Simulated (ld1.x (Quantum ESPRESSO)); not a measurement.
**LDA (PZ) PAW dataset for Ta, fully relativistic all-electron reference.**

```
Element                 : Ta (Z = 73)
Generator               : ld1.x (Quantum ESPRESSO) 7.5
Type                    : PAW
Functional              : LDA (PZ)
Relativity              : fully relativistic
Frozen core             : [Kr] 4d10 4f14
Valence charge          : 13
Reference configuration : 5s2 5p6 5d3 6s1 6p0 (charge +1)
Partial waves           : 5s (bound): rcut 1.65, rcutus 1.80 bohr; 6s (bound): rcut 1.65, rcutus 1.80 bohr; 5p (bound): rcut 0.35, rcutus 0.50 bohr; 6p (bound, empty): rcut 0.35, rcutus 0.50 bohr; 5d (bound): rcut 1.10, rcutus 1.55 bohr; 5d channel at 0.55 Ry: rcut 1.10, rcutus 1.55 bohr; 5f channel at 0.25 Ry: rcut 1.30, rcutus 1.45 bohr; 5f channel at 0.6 Ry: rcut 1.30, rcutus 1.45 bohr
Local potential         : all-electron potential smoothed inside 1.30 bohr (lloc = -1)
Core correction         : a·sin(br)/r model core inside 0.45 bohr
Augmentation charge     : PSQ, inside the norm-conserving radii
```

Open shells are filled in proportion to 2j + 1 (rel_dist='average').

All-electron outer shells of the reference configuration (LDA (PZ), scalar-relativistic, ld1.x):

```json
{"shell": "5s", "level (eV)": "-80.48", "outermost node (bohr)": "0.54", "outermost maximum (bohr)": "0.98"}
{"shell": "5p", "level (eV)": "-46.86", "outermost node (bohr)": "0.58", "outermost maximum (bohr)": "1.13"}
{"shell": "4f", "level (eV)": "-32.23", "outermost node (bohr)": "–", "outermost maximum (bohr)": "0.44"}
{"shell": "6s", "level (eV)": "-11.91", "outermost node (bohr)": "1.32", "outermost maximum (bohr)": "2.64"}
{"shell": "5d", "level (eV)": "-10.76", "outermost node (bohr)": "0.65", "outermost maximum (bohr)": "1.58"}
{"shell": "6p", "level (eV)": "-6.79", "outermost node (bohr)": "1.58", "outermost maximum (bohr)": "3.44"}
```

Problem. Does the generator finish with these settings?

Solution. No. ld1.x (Quantum ESPRESSO) 7.5 stopped with "run_pseudo: Errors in PS-KS equation": the pseudo-atom solver did not find the valence states with the expected number of nodes, which is the usual sign of a ghost state. The 5p radius of 0.50 bohr lies inside the outermost node of the all-electron wave at 0.58 bohr. Before that it printed "Warning: n=2, l=1 expected 0 nodes, found 1".

The calculation behind this lasted 1.5 s of wall time on one thread (processor not recorded).
